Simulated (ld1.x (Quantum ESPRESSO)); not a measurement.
**Pseudopotential generation for oxygen: RRKJ, PBE, scalar-relativistic.**

| Quantity | Value |
| --- | --- |
| Element | O (Z = 8) |
| Generator | ld1.x (Quantum ESPRESSO) 7.5 |
| Type | norm-conserving RRKJ (Kleinman–Bylander form) |
| Functional | PBE |
| Relativity | scalar-relativistic |
| Frozen core | [He] |
| Valence charge | 6 |
| Reference configuration | 2s1 2p5 |
| Partial waves | 2s (bound): rc 0.60 bohr; 2p (bound): rc 1.80 bohr; 3d channel at -0.2 Ry: rc 1.95 bohr |
| Local potential | the d channel |
| Core correction | Bessel-smoothed model core, default radius (core density twice the valence density) |
| rho0 | 0.02 |

All-electron outer shells of the reference configuration (PBE, scalar-relativistic, ld1.x):

```
shell  level (eV)  outermost node (bohr)  outermost maximum (bohr)
   1s     -515.42                      –                      0.13
   2s      -24.42                   0.28                      0.87
   2p       -9.45                      –                      0.82
```

**Question.** Does this generation succeed?

**Answer.** No. ld1.x (Quantum ESPRESSO) 7.5 stopped with "compute_chi: n is too large": the Bessel-function wave could not be built (negative determinant in compute_phi), and the routine for χ then failed on it.

The run behind this lasted 0.06 s of wall time on one thread (processor not recorded).
